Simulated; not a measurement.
AlCl2Me (CH₃AlCl₂) was relaxed with PBE0-D4 (def2-SVP) in these states: charge +1 doublet, neutral singlet. The geometries follow in no particular order.

A:

```xyz
7

Al    1.0369   -0.1581   -0.5095
Cl    1.3986   -2.1617   -0.5105
Cl    1.7021    1.6940   -1.0356
C    -0.9234    0.1453    0.4741
H    -1.4881   -0.0208   -0.4581
H    -0.8326    1.1773    0.8366
H    -0.8936   -0.6760    1.2031
```

B:

```csv
atom,x (Å),y (Å),z (Å)
Al1,0.0856,0.6294,0.7128
Cl2,0.1865,2.6950,0.3528
Cl3,0.1371,0.0381,2.7262
C4,-0.0674,-0.6483,-0.7268
H5,-1.1262,-0.7591,-1.0154
H6,0.3022,-1.6413,-0.4295
H7,0.4822,-0.3138,-1.6201
```

Problem. Judge from the bond lengths which geometry belongs to which state (an estimate).

Solution. A is the charge +1 doublet (Al1–C4 2.214 Å, Al1–Cl2 2.036 Å, Al1–Cl3 2.037 Å); B is the neutral singlet (Al1–C4 1.931 Å, Al1–Cl2 2.099 Å, Al1–Cl3 2.099 Å).

Time and hardware: of two timed runs behind this (PBE0-D4/def2-SVP relaxation; inputs of 7 atoms), the shorter took 3.5 s of wall time and the longer 11 s, on 4 threads of Arm Neoverse V2. The hosts were shared, and the program was a development build.
